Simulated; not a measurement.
## Reading a saddle point

A first-order saddle point of Si3H7F, closed shell, PBE0-D4/def2-TZVP, with one imaginary mode of 204i cm⁻¹:

| atom | x (Å) | y (Å) | z (Å) |
| --- | --- | --- | --- |
| Si1 | -1.0426 | 0.0152 | -0.3898 |
| Si2 | 0.9507 | 1.5995 | -0.2179 |
| F3 | -0.1107 | 0.9565 | -1.6237 |
| H4 | 0.8540 | 3.0684 | -0.5158 |
| H5 | 2.2981 | 1.2702 | -0.7914 |
| H6 | -1.9820 | 0.9186 | 0.3161 |
| H7 | -1.8004 | -0.6420 | -1.4970 |
| Si8 | 0.0165 | -1.5544 | 0.9613 |
| H9 | -0.7130 | -2.8528 | 1.0655 |
| H10 | 0.1701 | -0.9521 | 2.3102 |
| H11 | 1.3594 | -1.8271 | 0.3824 |

Computed with an electronic-structure code (basis: def2-TZVPP and def2-QZVPP); correlated methods freeze the cores. Extrapolation: Hartree–Fock as exp(−7.88 √X), correlation as X^−2.97.

Task: Which contacts change along the imaginary mode, and what lies on either side? (A judgement: the text doesn't fix the answer.)

Result: Computed: The step is Si₃H₇F ([F][SiH2][SiH2][SiH3]) → Si₂H₅F ([F][SiH2][SiH3]) + SiH₂ (still joined by a long Si–F bond), with the molecules in contact on both sides. Shortening one way: Si1–F3; lengthening the same way: Si1–Si2, Si2–F3.
```json
{"pair": "Si1–F3", "one side (Å)": "3.28", "saddle (Å)": "1.81", "other side (Å)": "1.69"}
{"pair": "Si1–Si2", "one side (Å)": "2.34", "saddle (Å)": "2.55", "other side (Å)": "2.89"}
{"pair": "Si2–F3", "one side (Å)": "1.61", "saddle (Å)": "1.88", "other side (Å)": "2.05"}
```

Task: Which side is lower, and how far does the saddle lie above each? (An estimate is asked for; the value comes from the calculation.)

Result: Computed: The side with Si1–Si2, Si2–F3 short is lower by 214.4 kJ/mol; the saddle lies 226.4 kJ/mol above it and 12.0 kJ/mol above the other (CCSD(T) at an estimated basis limit (MP2 extrapolated from triple and quadruple zeta, plus CCSD(T) − MP2 in triple zeta); electronic energies).

T1 diagnostic: at most 0.015.

Losses and insertions of silylenes and their heavier kin drive the gas-phase chemistry of silicon and germanium vapour deposition.

Labels in which every atom is bracketed show which atoms are joined, not bond orders.

For scale, one of the runs: CCSD(T)/def2-TZVPP, 255 basis functions, launched by `dft run in.yaml --threads 4 --pin off --events-out ev --progress --plain --max-ram 9574MiB`. The run took 98 s on 4 CPU threads of an Arm Neoverse V2 (shared host), with 5.1 GiB of host memory at its peak.
